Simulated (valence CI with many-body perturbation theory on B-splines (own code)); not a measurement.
# E1 transitions of Rf71+

Computed by valence CI with perturbative core correlation (CI+MBPT): five valence electrons over a frozen Dirac-Fock core [Ar] 3d10, radial functions for each j: 11 s, 11 p, 10 d, 8 f, 5 g, 2 h, with the one-electron correlation potential Σ1, the two-electron term Σ2, the three-electron term Σ3, Breit, model QED; selected CI, second order for the rest, scaled by the run's own slope (own B-spline code, finite nucleus).

No measured spectrum was set against this ion. As an estimate, large intervals hold to a few tenths of a per cent, small ones and those within an open d or f shell to about a per cent. Among the levels kept, up to 2200 cm⁻¹ of a level comes from second order outside the variational space, and about a tenth of that is noise between levels of different J, which matters for small intervals.

Lines 51 to 100 of 582 in falling wavelength, among levels below 129.23 Ry, chosen from the strongest by gf and those to the six lowest levels. Wavelengths and rates use the calculated energies. Electric multipoles are in the length gauge, E1 and E2 with the static RPA response of the core. Weak lines are less certain than strong ones. Lines between different terms over intervals too small for the method are left out, as are lines whose strength nearly cancels. Where a level lies close to another of its J and parity, the split of strength between their lines is uncertain. The highest levels of a list are the least certain.

Levels are named by their leading jj configuration (3d3/2^4 stands for four electrons in 3d with j = 3/2), which in mixed levels can hold well under half, so a name can repeat and another be missing. Letters in brackets count levels of one name in rising energy.

```csv
λ vac (Å),Upper,Lower,A (s⁻¹),S (a.u.) with core polarisation,S without
64.04,(4s 4p1/2^2 4d3/2 4f5/2) J=5/2 [b],(4s^2 4p1/2 4d3/2 4f5/2) J=7/2 [a],6.43e+10,5.00e-02,5.25e-02
63.73,(4s 4p1/2^2 4p3/2 4d5/2) J=3/2 [b],(4s^2 4p1/2 4p3/2 4d5/2) J=3/2 [b],5.47e+10,2.80e-02,2.94e-02
63.51,(4s 4p1/2^2 4d5/2^2) J=3/2,(4s^2 4p1/2 4d5/2^2) J=5/2,7.94e+10,4.01e-02,4.22e-02
63.27,(4s 4p1/2^2 4p3/2 4d5/2) J=3/2 [a],(4s^2 4p1/2 4p3/2 4d5/2) J=5/2 [a],6.90e+10,3.45e-02,3.62e-02
62.72,(4s 4p1/2^2 4d3/2 4f5/2) J=7/2 [b],(4s^2 4p1/2 4d3/2 4f5/2) J=7/2 [a],4.33e+10,4.22e-02,4.43e-02
62.65,(4s 4p1/2^2 4d3/2 4d5/2) J=7/2 [b],(4s^2 4p1/2 4d3/2 4d5/2) J=9/2,7.21e+10,7.00e-02,7.34e-02
62.60,(4s 4p1/2^2 4p3/2 4f7/2) J=5/2 [b],(4s^2 4p1/2 4p3/2 4f7/2) J=3/2,6.63e+10,4.82e-02,5.05e-02
62.43,(4s 4p1/2^2 4d5/2^2) J=7/2,(4s^2 4p1/2 4d5/2^2) J=9/2,7.61e+10,7.31e-02,7.67e-02
62.43,(4s 4p1/2^2 4p3/2 4d5/2) J=7/2 [a],(4s^2 4p1/2 4p3/2 4d5/2) J=9/2,3.11e+10,2.99e-02,3.13e-02
62.13,(4s 4p1/2^2 4d3/2 4f5/2) J=9/2,(4s^2 4p1/2 4d3/2 4f5/2) J=9/2,5.36e+10,6.34e-02,6.66e-02
62.03,(4s 4p1/2^2 4p3/2 4f7/2) J=5/2 [b],(4s^2 4p1/2 4p3/2 4f7/2) J=5/2 [b],5.94e+10,4.20e-02,4.40e-02
61.74,(4s 4p1/2^2 4d5/2^2) J=7/2,(4s^2 4p1/2 4d5/2^2) J=7/2,2.75e+10,2.56e-02,2.69e-02
61.38,(4s 4p1/2^2 4p3/2 4f7/2) J=7/2 [b],(4s^2 4p1/2 4p3/2 4f7/2) J=9/2 [b],6.94e+10,6.34e-02,6.65e-02
61.35,(4s 4p1/2^2 4p3/2 4f5/2) J=7/2 [b],(4s^2 4p1/2 4p3/2 4f5/2) J=9/2,8.64e+10,7.87e-02,8.26e-02
61.16,(4s 4p1/2^2 4p3/2 4d5/2) J=5/2 [b],(4s^2 4p1/2 4p3/2 4d5/2) J=7/2 [b],9.47e+10,6.42e-02,6.73e-02
60.98,(4s 4p1/2^2 4p3/2 4f7/2) J=7/2 [b],(4s^2 4p1/2 4p3/2 4f7/2) J=7/2 [b],4.19e+10,3.75e-02,3.94e-02
60.68,(4s 4p1/2^2 4p3/2 4f7/2) J=9/2 [b],(4s^2 4p1/2 4p3/2 4f7/2) J=11/2,9.22e+10,1.02e-01,1.07e-01
60.37,(4s 4p1/2^2 4d3/2 4d5/2) J=5/2 [b],(4s^2 4p1/2 4d3/2 4d5/2) J=7/2,4.75e+10,3.09e-02,3.25e-02
60.27,(4s 4p1/2^2 4p3/2 4d5/2) J=5/2 [b],(4s^2 4p1/2 4p3/2 4d5/2) J=5/2 [b],3.36e+10,2.18e-02,2.28e-02
59.97,(4p1/2^2 4p3/2^3) J=3/2,(4s 4p1/2 4p3/2^3) J=5/2,1.06e+11,4.51e-02,4.74e-02
59.97,(4s 4p1/2 4p3/2^3) J=3/2 [b],(4s^2 4p3/2^3) J=3/2,6.04e+10,2.57e-02,2.70e-02
59.94,(4s 4p1/2^2 4p3/2^2) J=3/2,(4s^2 4p1/2 4p3/2^2) J=5/2,1.08e+11,4.59e-02,4.81e-02
59.89,(4s 4p1/2^2 4p3/2 4f7/2) J=7/2 [b],(4s^2 4p1/2 4p3/2 4f7/2) J=5/2 [a],3.10e+10,2.63e-02,2.75e-02
59.44,(4s 4p1/2^2 4p3/2 4f5/2) J=5/2 [b],(4s^2 4p1/2 4p3/2 4f5/2) J=7/2 [a],4.78e+10,2.97e-02,3.11e-02
59.31,(4s 4p1/2^2 4p3/2 4d5/2) J=7/2 [b],(4s^2 4p1/2 4p3/2 4d5/2) J=9/2,6.98e+10,5.75e-02,6.03e-02
59.17,(4s 4p1/2^2 4p3/2 4d3/2) J=5/2 [b],(4s^2 4p1/2 4p3/2 4d3/2) J=7/2,1.03e+11,6.33e-02,6.64e-02
58.76,(4s 4p1/2^2 4p3/2 4d3/2) J=3/2 [b],(4s^2 4p1/2 4p3/2 4d3/2) J=5/2 [a],5.71e+10,2.29e-02,2.40e-02
58.74,(4s 4p1/2^2 4p3/2 4f7/2) J=9/2 [b],(4s^2 4p1/2 4p3/2 4f7/2) J=9/2 [a],3.13e+10,3.13e-02,3.28e-02
58.18,(4s 4p1/2^2 4p3/2^2) J=1/2,(4s^2 4p1/2 4p3/2^2) J=3/2,6.44e+08,1.25e-04,1.30e-04
57.88,(4s 4p1/2 4p3/2^2 4d3/2) J=5/2 [e],(4s^2 4p3/2^2 4d3/2) J=7/2,8.73e+10,5.01e-02,5.26e-02
57.72,(4s 4p1/2^2 4p3/2^2) J=3/2,(4s^2 4p1/2 4p3/2^2) J=3/2,3.63e+10,1.38e-02,1.44e-02
56.80,(4s 4p1/2 4p3/2^2 4d3/2) J=3/2 [f],(4s^2 4p3/2^2 4d3/2) J=5/2,5.97e+10,2.16e-02,2.27e-02
56.71,(4s 4p1/2^2 4p3/2 4d5/2) J=7/2 [b],(4s^2 4p1/2 4p3/2 4d5/2) J=7/2 [a],3.28e+10,2.36e-02,2.48e-02
52.85,(4s 4p1/2 4p3/2^2 4d3/2) J=3/2 [a],(4s 4p1/2 4p3/2^3) J=5/2,6.65e+10,1.94e-02,2.03e-02
50.28,(4s^2 4p1/2 4p3/2 4d3/2) J=3/2 [a],(4s^2 4p1/2 4p3/2^2) J=1/2,1.58e+10,3.98e-03,4.14e-03
50.27,(4s^2 4p1/2 4p3/2 4d3/2) J=1/2 [a],(4s^2 4p1/2 4p3/2^2) J=1/2,1.54e+10,1.93e-03,2.01e-03
48.34,(4s^2 4p1/2 4p3/2 4d3/2) J=5/2 [a],(4s^2 4p1/2 4p3/2^2) J=5/2,3.73e+10,1.25e-02,1.30e-02
48.03,(4s^2 4p1/2 4p3/2 4d3/2) J=3/2 [a],(4s^2 4p1/2 4p3/2^2) J=5/2,3.95e+10,8.63e-03,9.00e-03
46.76,(4s^2 4p1/2 4d3/2 4f7/2) J=11/2,(4s^2 4p1/2 4p3/2 4f7/2) J=11/2,5.08e+10,3.08e-02,3.20e-02
46.71,(4s^2 4p1/2 4p3/2 4d3/2) J=7/2,(4s^2 4p1/2 4p3/2^2) J=5/2,1.11e+10,4.48e-03,4.67e-03
46.59,(4s^2 4p1/2 4p3/2 4d3/2) J=3/2 [a],(4s^2 4p1/2 4p3/2^2) J=3/2,2.21e+10,4.42e-03,4.59e-03
46.59,(4s^2 4p1/2 4p3/2 4d3/2) J=1/2 [a],(4s^2 4p1/2 4p3/2^2) J=3/2,2.66e+10,2.66e-03,2.77e-03
46.51,(4s^2 4p1/2^2 4d3/2) J=3/2,(4s^2 4p1/2^2 4p3/2) J=3/2,6.37e+10,1.27e-02,1.32e-02
46.32,(4s 4p1/2^2 4d3/2 4f5/2) J=7/2 [a],(4s 4p1/2^2 4d3/2 4d5/2) J=7/2 [b],4.62e+10,1.81e-02,1.89e-02
46.01,(4s 4p1/2^2 4d3/2 4d5/2) J=7/2 [b],(4s 4p1/2^2 4p3/2 4d5/2) J=7/2 [a],5.05e+10,1.94e-02,2.02e-02
45.89,(4s^2 4p1/2 4d3/2 4d5/2) J=9/2,(4s^2 4p1/2 4p3/2 4d5/2) J=9/2,6.42e+10,3.06e-02,3.18e-02
45.08,(4s^2 4p1/2 4d3/2 4f5/2) J=9/2,(4s^2 4p1/2 4d3/2 4d5/2) J=9/2,5.45e+10,2.46e-02,2.56e-02
43.93,(4s^2 4p1/2 4p3/2 4d3/2) J=3/2 [b],(4s^2 4p1/2 4p3/2^2) J=1/2,1.07e+10,1.79e-03,1.87e-03
43.76,(4s^2 4p1/2 4p3/2 4d3/2) J=1/2 [b],(4s^2 4p1/2 4p3/2^2) J=1/2,2.87e+09,2.37e-04,2.43e-04
43.67,(4s 4p1/2^2 4d3/2 4d5/2) J=9/2,(4s 4p1/2^2 4p3/2 4d5/2) J=9/2,8.18e+10,3.36e-02,3.50e-02
```

Timing: the run behind this took 5.4 min of wall time on one thread of Arm Neoverse V1. The host was shared with other jobs, which can slow a run.
